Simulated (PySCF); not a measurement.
Compound: (Me2Al-mu-Et)2, C8H22Al2.
Structure used (PBE0-D3(BJ)/def2-SVP), in Å, numbered top down from 1:
```
atom  x, y, z in Å
Al1   -0.6977   -1.1089    0.2336
C2     0.0038   -2.9449    0.1695
C3    -2.5823   -0.7872    0.6744
C4     0.4842    0.0090    1.6573
C5    -0.2744    1.0732    2.4537
Al6    1.1470    0.5947   -0.3155
C7     2.8539   -0.3116   -0.6797
C8     1.0284    2.5510   -0.4036
C9    -0.3295   -0.1877   -1.6887
C10   -1.4129    0.7866   -2.1578
H11   -0.5670   -3.5653   -0.5433
H12   -0.0751   -3.4450    1.1503
H13    1.0618   -2.9961   -0.1354
H14   -2.8847    0.2719    0.6708
H15   -3.2356   -1.3178   -0.0399
H16   -2.8191   -1.1937    1.6727
H17    1.5765    0.1550    1.7947
H18    0.3888   -0.9734    2.1651
H19    0.0617    1.1149    3.5022
H20   -0.1360    2.0758    2.0248
H21   -1.3557    0.8761    2.4631
H22    3.2238   -0.0706   -1.6917
H23    2.7966   -1.4101   -0.6111
H24    3.6394    0.0166    0.0231
H25    0.0239    2.9625   -0.2168
H26    1.3483    2.9071   -1.3981
H27    1.7124    3.0133    0.3286
H28    0.5735   -0.0601   -2.3231
H29   -0.5977   -1.2202   -1.9948
H30   -1.1440    1.8291   -1.9354
H31   -2.3745    0.5913   -1.6631
H32   -1.5819    0.7161   -3.2443
```

NICS is the negative of the GIAO shielding at a point without a nucleus: at the ring centre (0) and 1 Å above and below it (1); zz is the component along the ring normal. Level: GIAO B3LYP/pcSseg-1 (pcSseg-2 on Al) (PySCF, non-relativistic, gas phase) on the PBE0-D3(BJ)/def2-SVP geometry, one conformer.

Ring bond lengths (Å): Al1–C4 2.162, C4–Al6 2.162, Al6–C9 2.163, C9–Al1 2.163.

What do the NICS probes read (ppm)?

```json
{"ring": "Al1–C4–Al6–C9", "type": "4-membered ring with 2 Al", "NICS(0)": "-5.5", "NICS(1), two faces": "-2.0 / -3.2", "NICS(1)zz, two faces": "1.1 / -2.6", "rms pucker (Å)": "0.11", "centre to ring atoms, mean (Å)": "1.51"}
```

What do they say, and how far can they be read as aromaticity?

- Al1–C4–Al6–C9: mean NICS(1)zz -0.8 ppm, near zero. Al1, C4, Al6, C9 have four or more neighbours; no verdict on aromaticity is drawn. The two faces differ by 3.7 ppm, so no symmetry operation interchanges them.

What is the mean of the two in-plane components of NICS at the first NICS(1) probe listed for ring Al1–C4–Al6–C9, 1 Å off the ring?

The isotropic value is a third of the trace: (3 × -2.0 − (1.1))/2 = -3.5 ppm.

List the ring angles.

- Al1–C4–Al6–C9: Al1 105.8°, C4 72.9°, Al6 105.8°, C9 72.9°; sum 357.4° against 360° for a flat convex ring.

How do the values depend on the level or the medium?

```csv
level,"NICS(0), Al1–C4–Al6–C9","mean NICS(1)zz, Al1–C4–Al6–C9"
"B3LYP/pcSseg-1 (pcSseg-2 on Al), gas",-5.5,-0.8
"PBE/pcSseg-1 (pcSseg-2 on Al), gas",-5.9,-1.0
"PBE0/pcSseg-1 (pcSseg-2 on Al), gas",-5.8,-1.0
```

The geometry is the same throughout.

The run took 1.8 min wall, 4.1 min CPU on 2 threads, AMD EPYC 7R43 (x86_64), on a shared host, and the process peaked at 2.8 GiB of memory. This is the whole shielding run at B3LYP/pcSseg-1 (pcSseg-2 on Al), SCF included.
